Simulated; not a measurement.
Cost and result for the atomization energy of CH4Cl2GeO (`[OH][GeH]([Cl])[CH2]Cl`) (9 atoms, 8 bonds).

Z-matrix (Å, degrees):
```
Ge
Cl 1 2.162
C 1 1.956 2 104.8
O 1 1.762 2 108.6 3 120.1
H 1 1.526 2 110.1 3 -123.9
Cl 3 1.776 1 109.8 2 -175.3
H 3 1.089 1 110.6 2 64.9
H 3 1.089 1 110.3 2 -55.7
H 4 0.961 1 113.5 2 -51.4
```

Total charge 0; spin multiplicity 1. Correlated methods include outer-core shells of Ge, which these sets cover unevenly. Scalar relativity is left out up to krypton. All single points use the PBE0-D4/def2-TZVP geometry. It is one conformer, not always the lowest. Program: an electronic-structure code. All runs use 4 threads of an Arm Neoverse V1 on a shared host. Times are those of one run each, without the atoms' runs, and a repeat can differ threefold. Electronic energies, without spin–orbit coupling; frozen cores. CCSD(T)/CBS adds CCSD(T) − MP2 in def2-TZVPP to the MP2 limit, and its time is that of the two runs behind it. T1 = 0.010. With those shells the extrapolation isn't a true limit. B3LYP takes the VWN-RPA correlation (the form of Gaussian; ORCA's B3LYP/G).

CCSD(T)/CBS is a level of theory with its own doubt, some kJ/mol a heavy atom from the limit and from the frozen cores, so smaller differences don't rank the functionals.

```tsv
level	functions	wall time	atomization (kJ/mol)	difference from CCSD(T)/CBS	per bond
PBE-D4/def2-TZVPP (with forces)	250	3.2 s	3025.9	38.2	4.8
PBE0-D4/def2-TZVPP	250	5 s	2967.8	-19.9	-2.5
r2SCAN-D4/def2-TZVPP (with forces)	250	6.5 s	2987.8	0.1	0.0
B3LYP-D4/def2-TZVPP (with forces)	250	7.5 s	2938.3	-49.4	-6.2
B2PLYP/def2-TZVPP	250	7.5 s	2923.2	-64.5	-8.1
ωB97X-V/def2-TZVPP	250	11 s	2987.0	-0.7	-0.1
ωB97M-V/def2-TZVPP (with forces)	250	17 s	2974.6	-13.1	-1.6
MP2/def2-QZVPP	463	27 s	3027.1	39.4	4.9
CCSD(T)/def2-TZVPP	250	5.1 min	2907.8	-79.9	-10.0
CCSD(T)/CBS(def2)	–	5.5 min	2987.7	0.0	0.0
```

The D4 term adds +37.4 kJ/mol with B3LYP and +19.7 kJ/mol with PBE0; it sums over pairs of atoms, weighted by their polarisabilities, and B3LYP, whose exchange is more repulsive, gets the larger term. In def2-TZVPP, CCSD(T) changes the Hartree–Fock value by +814.1 kJ/mol (the triples alone add +56.0 kJ/mol) and MP2 changes it by +886.8 kJ/mol; breaking electron pairs costs correlation energy, which Hartree–Fock lacks. From PBE to PBE0 (25 % exact exchange), in def2-TZVPP and without D4, the atomization energy moves by −54.8 kJ/mol: exact exchange takes away binding that semilocal exchange gives to molecules.

For some Ge, Se and Sn compounds the MP2-based and the directly extrapolated limit differ by 10 to 25 kJ/mol.
